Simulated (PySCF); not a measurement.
All of these have the formula C5H10O3Si. Method used: TDDFT CAM-B3LYP/def2-SVPD, vertical, gas phase, core orbitals frozen in the response in PySCF. Geometries: PBE0-D3(BJ)/def2-SVP; one conformer of each isolated species. Triplets are in the Tamm–Dancoff approximation.

Question: Rank by computed HOMO energy, lowest first.
A. `O1[Si](OCC1)(CC=C)O`
B. `C=C[Si]1(OC)OCCO1`
C. `CC(=O)O[Si@@H]1CCCO1`
D. `C(OC)O[Si@H](OC)C#C`

Answer: C (-9.52 eV), D (-9.39 eV), B (-9.20 eV), A (-8.57 eV).

```
              SMILES  HOMO (eV)  first f ≥ 0.01 (nm)  α (au)  f (S1)  S1 (eV)    S1 mainly
CC(=O)O[Si@@H]1CCCO1      -9.52                  157    89.3   0.000     5.89  H-1→L (29%)
  C#C[Si@@H](OC)OCOC      -9.39                  165    93.2   0.000     5.96  H-3→L (37%)
   C=C[Si]1(OC)OCCO1      -9.20                  178    89.5   0.008     6.60  H-2→L (65%)
   C=CC[Si]1(O)OCCO1      -8.57                  180    89.2   0.248     6.88  H→L+1 (56%)
```

H and L stand for HOMO and LUMO.

- `CC(=O)O[Si@@H]1CCCO1`: Löwdin shares by element: HOMO oxygen 55% or more, carbon 11% or more, hydrogen 7% or more (atoms not listed hold the other 27%); LUMO oxygen 25% or more, carbon 23% or more, silicon 10% (atoms not listed hold the other 42%).
- `C#C[Si@@H](OC)OCOC`: Löwdin shares by element: HOMO oxygen 54% or more, carbon 14% or more (atoms not listed hold the other 32%); LUMO carbon 54% or more, silicon 15%, hydrogen 6% or more (atoms not listed hold the other 24%).
- `C=C[Si]1(OC)OCCO1`: Löwdin shares by element: HOMO oxygen 54%, carbon 9% or more (atoms not listed hold the other 37%); LUMO carbon 68% or more, silicon 7%, hydrogen 6% or more (atoms not listed hold the other 19%).
- `C=CC[Si]1(O)OCCO1`: Löwdin shares by element: HOMO carbon 76% or more, silicon 5% (atoms not listed hold the other 18%); LUMO oxygen 32% or more, silicon 22%, hydrogen 14% or more (atoms not listed hold the other 32%).

Run times: 4 timed runs behind this (TDDFT CAM-B3LYP/def2-SVPD; inputs of 19 atoms) took 6.7 to 9.5 min of wall time each, on one thread of Arm Neoverse V1 or Arm Neoverse V2. The hosts were shared with other jobs, which can slow a run.
